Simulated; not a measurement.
**Nudged elastic band run: C3H11NSi2**

Input:

```yaml
crystal:
  periodic: [false, false, false]
  atoms:
    - { symbol: C, position_ang: [-0.288302, -1.83239, -0.398201] }
    - { symbol: C, position_ang: [0.946719, -0.94338, -0.259419] }
    - { symbol: "N", position_ang: [2.135472, -1.719983, 0.046513] }
    - { symbol: C, position_ang: [0.963135, 0.37304, -0.325037] }
    - { symbol: Si, position_ang: [-0.461291, 1.521756, -0.587738] }
    - { symbol: Si, position_ang: [-1.639371, 1.907812, 1.290262] }
    - { symbol: H, position_ang: [-0.191738, -2.486656, -1.261999] }
    - { symbol: H, position_ang: [-1.192198, -1.24675, -0.51599] }
    - { symbol: H, position_ang: [-0.393535, -2.459847, 0.483244] }
    - { symbol: H, position_ang: [2.978613, -1.160619, -0.141735] }
    - { symbol: H, position_ang: [2.181929, -2.549205, -0.563399] }
    - { symbol: H, position_ang: [1.929769, 0.840582, -0.194792] }
    - { symbol: H, position_ang: [0.06862, 2.749974, -1.077521] }
    - { symbol: H, position_ang: [-1.324273, 1.008413, -1.598883] }
    - { symbol: H, position_ang: [-2.68962, 2.835937, 1.040352] }
    - { symbol: H, position_ang: [-2.227804, 0.711339, 1.788232] }
    - { symbol: H, position_ang: [-0.815125, 2.449775, 2.316112] }
basis:
  gaussian: { orbitals: STO-3G }
hamiltonian:
  xc: hf
neb:
  order_check: false
  images: 7
  f_tol: 0.03
  max_iterations: 60
  initial_path: idpp
  final_atoms:
    - { symbol: C, position_ang: [0.43058468, -1.61794504, 0.90391187] }
    - { symbol: C, position_ang: [0.97696852, -0.92301936, -0.3426858] }
    - { symbol: "N", position_ang: [1.73689263, -1.83709421, -1.17723397] }
    - { symbol: C, position_ang: [0.86078923, 0.35928608, -0.62579561] }
    - { symbol: Si, position_ang: [0.04648746, 1.68076629, 0.37918849] }
    - { symbol: Si, position_ang: [-2.19400959, 1.68477768, 0.16878513] }
    - { symbol: H, position_ang: [-0.30025078, -2.37521247, 0.62728572] }
    - { symbol: H, position_ang: [-0.04560879, -0.91544989, 1.57749997] }
    - { symbol: H, position_ang: [1.23825789, -2.1147472, 1.43545] }
    - { symbol: H, position_ang: [1.85662379, -1.43729823, -2.11786762] }
    - { symbol: H, position_ang: [1.22333394, -2.72324817, -1.28944604] }
    - { symbol: H, position_ang: [1.30661041, 0.68109369, -1.55738868] }
    - { symbol: H, position_ang: [0.39614749, 1.54116757, 1.75349577] }
    - { symbol: H, position_ang: [0.56610603, 2.9316417, -0.06154122] }
    - { symbol: H, position_ang: [-2.7680743, 2.76948203, 0.8907833] }
    - { symbol: H, position_ang: [-2.58473948, 1.81488639, -1.19390011] }
    - { symbol: H, position_ang: [-2.76511912, 0.48071115, 0.6694598] }
```

Launched with:

```bash
$ dft run input.yaml --threads 1 --pin off --max-ram 2048MiB --backend cpu --events-out ev --progress --plain --runs-dir out
```

Output, in part (warnings, iteration lines, the closing report on the highest movable image, with atoms numbered from 0):

```
NEB end point (image 0): max|allowed force component| = 1.355e-2 eV/Å (the criterion of neb.relax_end_points is 1.000e-2)
NEB end point (image 8): max|allowed force component| = 1.198e-2 eV/Å (the criterion of neb.relax_end_points is 1.000e-2)
NEB iter   1: max|band force component| = 1.289e0 eV/Å  barrier→ = 0.8020 eV  barrier← = 0.7957 eV  Δτ_max = 0.2000 Å  (268 SCF iters)
NEB iter   2: max|band force component| = 8.157e-1 eV/Å  barrier→ = 0.3077 eV  barrier← = 0.3014 eV  Δτ_max = 0.1922 Å  (214 SCF iters)
NEB iter   3: max|band force component| = 6.238e-1 eV/Å  barrier→ = 0.2203 eV  barrier← = 0.2140 eV  Δτ_max = 0.1909 Å  (182 SCF iters)
NEB iter   4: max|band force component| = 3.477e-1 eV/Å  barrier→ = 0.1565 eV  barrier← = 0.1502 eV  CI = image 4  Δτ_max = 0.1252 Å  (177 SCF iters)
NEB iter   5: max|band force component| = 2.804e-1 eV/Å  barrier→ = 0.1331 eV  barrier← = 0.1268 eV  CI = image 4  Δτ_max = 0.0974 Å  (176 SCF iters)
NEB iter   6: max|band force component| = 1.356e-1 eV/Å  barrier→ = 0.1256 eV  barrier← = 0.1193 eV  CI = image 4  Δτ_max = 0.0437 Å  (176 SCF iters)
NEB iter   7: max|band force component| = 8.289e-2 eV/Å  barrier→ = 0.1238 eV  barrier← = 0.1175 eV  CI = image 4  Δτ_max = 0.0815 Å  (179 SCF iters)
NEB iter   8: max|band force component| = 3.333e-1 eV/Å  barrier→ = 0.1235 eV  barrier← = 0.1172 eV  CI = image 4  Δτ_max = 0.0409 Å  (180 SCF iters)
NEB iter   9: max|band force component| = 1.329e-1 eV/Å  barrier→ = 0.1234 eV  barrier← = 0.1171 eV  CI = image 4  Δτ_max = 0.0817 Å  (182 SCF iters)
NEB iter  10: max|band force component| = 1.432e-1 eV/Å  barrier→ = 0.1234 eV  barrier← = 0.1171 eV  CI = image 4  Δτ_max = 0.0389 Å  (180 SCF iters)
NEB iter  11: max|band force component| = 1.079e-1 eV/Å  barrier→ = 0.1233 eV  barrier← = 0.1171 eV  CI = image 4  Δτ_max = 0.0377 Å  (181 SCF iters)
NEB iter  12: max|band force component| = 6.273e-2 eV/Å  barrier→ = 0.1233 eV  barrier← = 0.1170 eV  CI = image 4  Δτ_max = 0.0282 Å  (184 SCF iters)
NEB iter  13: max|band force component| = 3.727e-2 eV/Å  barrier→ = 0.1233 eV  barrier← = 0.1170 eV  CI = image 4  Δτ_max = 0.0253 Å  (183 SCF iters)
NEB iter  14: max|band force component| = 2.548e-2 eV/Å  barrier→ = 0.1233 eV  barrier← = 0.1170 eV  CI = image 4  Δτ_max = 0.0000 Å  (527 SCF iters)
Total energy: -20233.22914604 eV, -743.5574565418 hartree
Atom 0 at     0.202816    -1.451647     0.866459 Å, force    -0.000457     0.000056    -0.000961 eV/Å
Atom 1 at     1.126475    -0.770234    -0.140927 Å, force    -0.001170    -0.002043     0.001793 eV/Å
Atom 2 at     2.368741    -1.512097    -0.289482 Å, force    -0.001644     0.000180    -0.002188 eV/Å
Atom 3 at     0.926952     0.371034    -0.769145 Å, force     0.005324    -0.001720     0.001304 eV/Å
Atom 4 at    -0.437729     1.622660    -0.741532 Å, force    -0.001802    -0.001452    -0.001364 eV/Å
Atom 5 at    -2.226873     1.310604     0.584209 Å, force     0.000869     0.002553     0.000768 eV/Å
Atom 6 at    -0.097697    -2.431141     0.501155 Å, force     0.000499    -0.000131    -0.000195 eV/Å
Atom 7 at    -0.690609    -0.873490     1.055733 Å, force    -0.000192    -0.000321    -0.000334 eV/Å
Atom 8 at     0.727502    -1.595482     1.807488 Å, force     0.000113     0.000151    -0.000096 eV/Å
Atom 9 at     2.854743    -1.214820    -1.146627 Å, force     0.000189     0.000349     0.000988 eV/Å
Atom 10 at     2.167767    -2.517616    -0.392102 Å, force     0.000874     0.000790     0.000890 eV/Å
Atom 11 at     1.727307     0.658130    -1.440278 Å, force    -0.001542     0.001478    -0.000789 eV/Å
Atom 12 at     0.159789     2.873066    -0.405036 Å, force    -0.000100    -0.000096     0.000351 eV/Å
Atom 13 at    -0.895141     1.755784    -2.085935 Å, force    -0.000385    -0.000137     0.000240 eV/Å
Atom 14 at    -3.119754     2.406836     0.418674 Å, force    -0.001250     0.000502     0.000425 eV/Å
Atom 15 at    -2.938821     0.122873     0.256001 Å, force     0.000457    -0.000008    -0.000441 eV/Å
Atom 16 at    -1.874469     1.245337     1.961345 Å, force     0.000217    -0.000150    -0.000390 eV/Å
Dipole moment:    -0.111217    -0.200597    -0.176139 e Å
```

The run converged. A vibrational analysis at the climbing image gives one clearly imaginary mode, 56i cm⁻¹: a first-order saddle point. Limits of this set-up: minimal basis.

Final band (atoms are numbered from 1 in the order of the input):

| image | path coordinate (Å) | energy (kcal/mol) | dihedral C2–C4–Si5–Si6 (°) |
| --- | --- | --- | --- |
| 0 | 0.00 | 0.0 | 81 |
| 1 | 1.24 | 0.3 | 65 |
| 2 | 2.47 | 1.2 | 47 |
| 3 | 3.71 | 2.3 | 24 |
| 4 | 4.94 | 2.8 | 0 |
| 5 | 6.16 | 2.4 | -24 |
| 6 | 7.38 | 1.3 | -46 |
| 7 | 8.59 | 0.5 | -64 |
| 8 | 9.81 | 0.1 | -80 |

The run took 2.8 min on 1 CPU thread of a shared host.
